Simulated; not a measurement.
Os2+, 74 electrons, occupied as [Xe] 4f14 5d6. All-electron calculation, scalar-relativistic Kohn-Sham, PBE, spin-polarised, spherical densities, point nucleus; open shells are filled with parallel spins first (spin-orbit coupling, left out, can overturn this in heavy ions). Program: a radial shooting solver on a logarithmic mesh with Libxc functionals.

Radial electron density D(r) = 4 pi r^2 rho(r):

```
   r/bohr * D(r) (the largest magnitude, 140, reaches the edge; | marks zero)
 0.002798 |             *
 0.003762 |                   *
 0.005018 |                          *
 0.006693 |                                 *
 0.008927 |                                      *
  0.01191 |                                        *
  0.01588 |                                      *
  0.02118 |                                    *
  0.02825 |                                     *
  0.03768 |                                              *
  0.05025 |                                                      *
  0.06756 |                                                   *
  0.09011 |                                           *
   0.1202 |                                             *
   0.1603 |                                                  *
   0.2138 |                                    *
   0.2852 |                          *
   0.3803 |                               *
   0.5073 |                         *
   0.6766 |            *
   0.9024 |       *
    1.204 |    *
    1.618 |  *
    2.158 |*
    2.879 *
    3.839 *
    5.121 *
```

D(r) has 4 maxima, at r = 0.0119, 0.0549, 0.152, 0.399 bohr, and minima at 0.0229, 0.0984, 0.283 bohr, inside which lie 1.89, 11.06, 29.93 electrons.

Time and hardware: the calculation behind this needed 0.4 s (wall time) on one thread (processor not recorded).
